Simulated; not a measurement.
The gradient vanishes at this geometry of Al2H6O4, reached from a start meant as Al2(mu-H)2(OH)4 (point group C1).

```xyz
12

Al     1.2191     0.0027    -0.1530
Al    -1.3389    -0.1590     0.0323
H     -0.1541     0.8184    -0.8323
O      1.8001     1.1596     0.9727
H      2.5840     1.0000     1.5148
O      2.1101    -0.9720    -1.2357
H      2.8065    -0.6226    -1.8064
H      0.0591    -1.0622     0.5882
O     -2.1069     0.7322     1.2726
H     -1.6182     1.3592     1.8231
O     -2.1979    -1.1443    -1.0630
H     -3.1624    -1.1124    -1.1135
```
Charge 0, spin multiplicity 1.

Question: A frequency calculation with PBE/def2-TZVP, restricted as run follows. What does it show?

Answer: Minimum. Harmonic wavenumbers (cm⁻¹): 52, 54, 131, 157, 161, 171 (the lowest ones). Another start of this set ends 16.3 kcal/mol lower at this level (bonds 1 Al–Al, 3 Al–H, 5 Al–O, 4 H–O; C1).
